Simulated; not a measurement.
The first iterations of a band of GeH4O + H2 (8 atoms, charge 0, multiplicity 1).

Level of theory: RKS B3LYP-D4/def2-mTZVP.

```yaml
movable_images: 7
climbing_image: yes
spring: 5.0 eV/Å²
optimiser: quadratic models (default)
start_path: through a guess of the saddle point
force_threshold: 0.05 eV/Å
iteration_limit: 60
end_points: relaxed
```

First end point:

```xyz
8
Properties=species:S:1:pos:R:3
Ge -0.383 0.400 -0.183
O -0.230 -0.237 1.495
H -1.052 -0.191 2.001
H 1.017 0.202 -0.778
H -0.773 1.894 -0.145
H -1.453 -0.401 -0.958
H 2.108 -2.534 1.866
H 1.572 -2.018 1.839
```

Last end point:

```xyz
8
Properties=species:S:1:pos:R:3
Ge 0.449 0.034 -0.581
O -0.380 -0.687 2.517
H -1.273 -1.030 2.661
H 0.854 0.362 -2.033
H 0.369 1.340 0.220
H -0.919 -0.666 -0.603
H 1.509 -0.901 0.021
H 0.199 -1.338 2.937
```

| iteration | highest image above the first end (eV) | largest band force component (eV/Å) |
| --- | --- | --- |
| 1 | 3.367 | 4.213 |
| 2 | 2.414 | 1.987 |
| 3 | 1.709 | 2.160 |
| 4 | 1.600 | 0.532 |
| 5 | 1.860 | 0.523 |
| 6 | 1.946 | 0.851 |

Q: Does the band converge within its limit, and where does its top end?

A: It converged. It ended after 19 iterations with the highest image 2.093 eV above the first end. Neighbouring images differ by up to 1.7 eV, so the band resolves the path poorly. A vibrational analysis at the climbing image gives one clearly imaginary mode, 1449i cm⁻¹: a first-order saddle point. The orbitals stay closed-shell, which can raise the energy where a bond breaks towards radicals; this wasn't checked here.

Time of the run: 6 min on 1 thread of Arm Neoverse V1, with other jobs on the host, peak memory 0.14 GiB.
